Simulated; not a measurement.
Geometry optimisation, RHF/6-31G*.

input.yaml

```yaml
crystal:
  periodic: [false, false, false]
  atoms:
    - { symbol: Al, position_ang: [0.170187, -0.805023, -0.4752] }
    - { symbol: H, position_ang: [-0.050992, 0.469233, 1.967227] }
    - { symbol: C, position_ang: [1.958454, -0.17621, -1.010049] }
    - { symbol: H, position_ang: [2.557472, -1.060862, -1.224781] }
    - { symbol: H, position_ang: [1.882426, 0.365233, -1.952605] }
    - { symbol: C, position_ang: [2.717701, 0.699016, 0.007144] }
    - { symbol: H, position_ang: [3.720014, 0.930364, -0.34243] }
    - { symbol: H, position_ang: [2.212537, 1.646432, 0.178252] }
    - { symbol: H, position_ang: [2.817914, 0.202684, 0.967708] }
    - { symbol: C, position_ang: [-1.592138, -0.16791, -1.092058] }
    - { symbol: H, position_ang: [-2.347827, -0.892658, -0.79704] }
    - { symbol: H, position_ang: [-1.840044, 0.745269, -0.548905] }
    - { symbol: C, position_ang: [-1.696261, 0.107846, -2.604933] }
    - { symbol: H, position_ang: [-2.689511, 0.451973, -2.878529] }
    - { symbol: H, position_ang: [-0.992002, 0.870274, -2.925349] }
    - { symbol: H, position_ang: [-1.495968, -0.783665, -3.19352] }
    - { symbol: Cl, position_ang: [0.169521, -2.527769, 0.897393] }
    - { symbol: H, position_ang: [-0.031084, -0.228226, 2.052876] }
basis:
  gaussian: { orbitals: "6-31G*" }
hamiltonian:
  xc: hf
relax:
  f_tol: 0.03
  max_steps: 50
```

Run as:

```bash
$ dft run input.yaml --threads 2 --pin off --max-ram 3072MiB --backend cpu --events-out ev --progress --plain --runs-dir out
```

Task: Where does it end, and by what steps?

Result: The run converged. The force dipped under the threshold on the way, but the program's further checks kept it going. After 29 steps the energy has fallen by 0.221 eV; H18 moved furthest, 1.59 Å.

```csv
step,energy less start (eV),largest force component (eV/Å),accepted
0,0.0000,1.332,yes
2,-0.1600,0.399,yes
4,-0.1897,0.052,yes
6,-0.1954,0.065,yes
8,-0.1994,0.074,yes
10,-0.2024,0.142,yes
12,-0.2079,0.062,yes
14,-0.2105,0.053,yes
16,-0.2129,0.071,yes
18,-0.2155,0.048,yes
20,-0.2170,0.048,yes
22,-0.2185,0.057,yes
24,-0.2198,0.035,yes
26,-0.2200,0.016,yes
28,-0.2187,0.138,no
29,-0.2211,0.022,yes
```

```xyz
18
Properties=species:S:1:pos:R:3
Al 0.203 -0.903 -0.568
H -0.504 1.662 2.910
C 1.894 -0.113 -1.204
H 2.348 -0.834 -1.889
H 1.662 0.753 -1.823
C 2.930 0.275 -0.132
H 3.841 0.659 -0.582
H 2.549 1.046 0.532
H 3.203 -0.575 0.485
C -1.587 -0.663 -1.359
H -1.982 -1.650 -1.604
H -2.251 -0.290 -0.579
C -1.674 0.251 -2.594
H -2.693 0.328 -2.963
H -1.336 1.260 -2.373
H -1.063 -0.119 -3.413
Cl 0.303 -2.200 1.122
H -0.373 0.959 3.058
```

Whether the end is a true minimum wasn't checked by a vibrational analysis.

The run took 81 s on 2 threads of Arm Neoverse V1, with other jobs on the host, peak memory 0.3 GiB.
